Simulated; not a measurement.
Coupled-cluster diagnostics for Ga(NH3)Me3 (C₃H₁₂GaN).

Geometry of the singlet (PBE-D4/def2-SVP):

```
atom   x (Å)   y (Å)   z (Å)
  C1   1.397   1.462   0.499
  C2   0.303  -1.742   1.100
  C3  -1.946   0.706   0.224
 Ga4  -0.044   0.077   0.329
  N5   0.243  -0.421  -1.798
  H6  -0.390  -1.174  -2.098
  H7   1.204  -0.735  -1.986
  H8   0.062   0.391  -2.403
  H9   1.404   1.882   1.527
 H10   1.247   2.318  -0.193
 H11   2.411   1.046   0.317
 H12   0.240  -1.706   2.209
 H13   1.317  -2.121   0.852
 H14  -0.439  -2.497   0.762
 H15  -2.633  -0.080  -0.157
 H16  -2.062   1.605  -0.419
 H17  -2.313   0.987   1.234
```

Correlated methods freeze 13 core orbitals; core or outer-core shells of Ga are correlated, in sets that lack core-valence functions.

Estimate the CCSD(T) correlation energy, the shares of MP2 and (T), T1 and the reference's ⟨S²⟩ for: charge 0, singlet, own geometry in def2-SVP; and the rough time on 4 threads of Arm Neoverse V2 on a shared host.


```tsv
state	basis	correlation (eV)	MP2 share (%)	(T) share (%)	T1	⟨S²⟩ (pure)	wall time
charge 0, singlet, own geometry	def2-SVP	-25.598	91.1	2.8	0.009	0.00 (0.00)	26 s
```
Customary marks for T1 are 0.02 (closed shells), 0.045 (open shells) and about 0.05 (3d metals). T1 stays under 0.02 throughout.
